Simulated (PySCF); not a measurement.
C₂H₂F₄. Atoms are numbered in the order given.

```xyz
8

F     -1.3622     0.0903     1.0986
C     -0.6916    -0.3214     0.0000
F     -1.3622     0.0903    -1.0986
C      0.6916     0.3214     0.0000
F      1.3622    -0.0903    -1.0986
F      1.3622    -0.0903     1.0986
H     -0.6194    -1.4235     0.0000
H      0.6194     1.4235     0.0000
```
Charge 0, spin multiplicity 1.

Geometry optimised at B3LYP-D3(BJ)/def2-SVP. The values are those of a single conformer.

Calculation: PySCF with B3LYP/def2-TZVP.

ESP charges are fitted to the potential on shells at 1.4 to 2.0 van der Waals radii. Atomic charges (e):

| atom | meta-Löwdin | IAO | ESP fit | Löwdin |
|---|---|---|---|---|
| F1 | -0.28 | -0.30 | -0.17 | 0.17 |
| C2 | 0.45 | 0.44 | 0.17 | -0.46 |
| F3 | -0.28 | -0.30 | -0.17 | 0.17 |
| C4 | 0.45 | 0.44 | 0.17 | -0.46 |
| F5 | -0.28 | -0.30 | -0.17 | 0.17 |
| F6 | -0.28 | -0.30 | -0.17 | 0.17 |
| H7 | 0.12 | 0.15 | 0.16 | 0.13 |
| H8 | 0.12 | 0.15 | 0.16 | 0.13 |

Task: Give the Mayer and Wiberg (Löwdin basis) orders of the bonds. (Estimate from the structure and the level; the computed values follow.)

Result: 
```
bond   Mayer  Wiberg
-----  -----  ------
F1–C2   1.07    1.75
C2–F3   1.07    1.75
C2–C4   0.94    1.15
C4–F5   1.07    1.75
C4–F6   1.07    1.75
C2–H7   0.97    0.87
C4–H8   0.97    0.87
```
